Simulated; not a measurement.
Input file:

```yaml
crystal:
  periodic: [false, false, false]
  atoms:
    - { symbol: Mg, position_ang: [-0.738923, -0.023995, -0.704575] }
    - { symbol: O, position_ang: [1.088632, -0.414825, -0.85824] }
    - { symbol: Cl, position_ang: [-2.667852, 0.297425, -1.844185] }
    - { symbol: H, position_ang: [1.223289, 0.167154, 0.247922] }
    - { symbol: O, position_ang: [0.68881, 0.81995, 1.095377] }
    - { symbol: O, position_ang: [-0.515329, -0.118749, 1.274595] }
    - { symbol: H, position_ang: [1.782862, -0.844626, -1.36026] }
    - { symbol: H, position_ang: [-0.861489, 0.117567, 2.149364] }
magnetization:
  spin_polarized: true
basis:
  gaussian: { orbitals: "6-31G" }
hamiltonian:
  xc: pbe0
  dispersion: d4
md:
  timestep: 0.5
  n_steps: 200
  ensemble: nve
  temperature: 300.0
  initial_velocities: maxwell_boltzmann
  seed: 4385
```

Run as:

```bash
$ dft run input.yaml --threads 2 --pin off --max-ram 3072MiB --backend cpu --events-out ev --progress --plain --runs-dir out
```

Hardware: 2 threads of Intel(R) Xeon(R) Platinum 8259CL CPU @ 2.50GHz (Skylake/Cascade Lake), on a shared host.

Q: Roughly how long does this run take, and how much memory?

A: 14 min, with a peak of 0.21 GiB, for 201 ionic steps.
